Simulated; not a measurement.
Consider the ligand exchange at the Si–O bond: `[SiH3]OC1=CS1` + `NC(N)O` → `NC(O)N[SiH3]` + `OC1=CS1`.

Isolated molecules relaxed with PBE0-D4/def2-TZVP; ΔE leaves out vibrations. CCSD(T)/CBS is the MP2 limit (def2-TZVPP, def2-QZVPP) plus CCSD(T) − MP2 in def2-TZVPP, frozen cores. Functionals use def2-TZVPP. One conformer a species, not always the lowest.

`[SiH3]OC1=CS1`:

Cartesian coordinates in Å:
```
Si -0.123 0.811 1.435
O -0.229 0.776 -0.248
C 0.046 -0.283 -0.954
C -0.011 -0.916 -2.060
S 0.902 -1.855 -0.713
H 1.149 0.185 1.856
H -0.167 2.253 1.754
H -1.285 0.100 2.014
H -0.282 -1.072 -3.085
```

`NC(N)O`:

Cartesian coordinates in Å:
```
N 0.720 -0.858 -0.639
C 0.071 0.243 0.002
N -0.363 -0.207 1.290
O -1.111 0.715 -0.626
H 1.092 -0.601 -1.543
H 0.057 -1.617 -0.753
H 0.799 1.073 0.027
H -0.837 0.533 1.788
H 0.424 -0.540 1.829
H -0.853 1.259 -1.375
```

`NC(O)N[SiH3]`:

Z-matrix (Å, degrees):
```
C
O 1 1.410
N 1 1.432 2 109.0
N 1 1.441 2 107.8 3 -125.9
H 1 1.100 2 110.4 3 117.2
H 2 0.963 1 106.7 3 169.9
Si 3 1.730 1 122.0 2 80.3
H 3 1.012 1 111.5 2 -64.4
H 4 1.015 1 109.8 2 64.0
H 4 1.013 1 110.2 2 -177.2
H 7 1.486 3 106.7 1 47.3
H 7 1.490 3 116.0 1 -73.2
H 7 1.486 3 107.5 1 166.0
```

`OC1=CS1`:

Cartesian coordinates in Å:
```
O -0.413 -0.935 -1.153
C 0.106 -0.053 -0.328
C 0.152 0.527 0.813
S 1.411 1.135 -0.453
H -1.127 -1.408 -0.707
H -0.128 0.734 1.826
```

| level | ΔE (kJ/mol) |
| --- | --- |
| PBE-D4 | 39.8 |
| PBE0 | 40.3 |
| MP2/def2-TZVPP | 47.6 |
| CCSD/CBS(def2) | 47.1 |

**Question.** What does CCSD(T)/CBS give? (Best estimate.)

**Answer.** The calculation gave: +47.0 kJ/mol. The listed levels differ from it by -7.2, -6.7, 0.6, 0.1 kJ/mol.

Largest T1 diagnostic among the species: 0.013.

In def2-TZVPP, CCSD(T) changes the Hartree–Fock value by −5.7 kJ/mol (the triples alone add −0.1 kJ/mol) and MP2 changes it by −3.5 kJ/mol.

CCSD(T)/CBS has its own doubt, a few kJ/mol and more with outer-core shells, so smaller differences from it don't rank the levels.

Wall-clock times of runs on species here (6 to 13 atoms): PBE-D4/def2-TZVPP single point (4 runs), 1.8 to 3 s each; PBE0-D4/def2-TZVPP single point (4 runs), 2.1 to 3.5 s each; MP2/def2-QZVPP single point (4 runs), 11 to 32 s each; PBE0-D4/def2-TZVP relaxation (4 runs), 18 to 39 s each; CCSD(T)/def2-TZVPP single point (4 runs), 29 s to 4.5 min each; PBE0-D4/def2-TZVP vibrational analysis (3 runs), 61 s to 3.2 min each. They ran on 2 to 4 threads of AMD EPYC 9B14 or Arm Neoverse V1 (where recorded). Some hosts were shared, and the program was a development build.
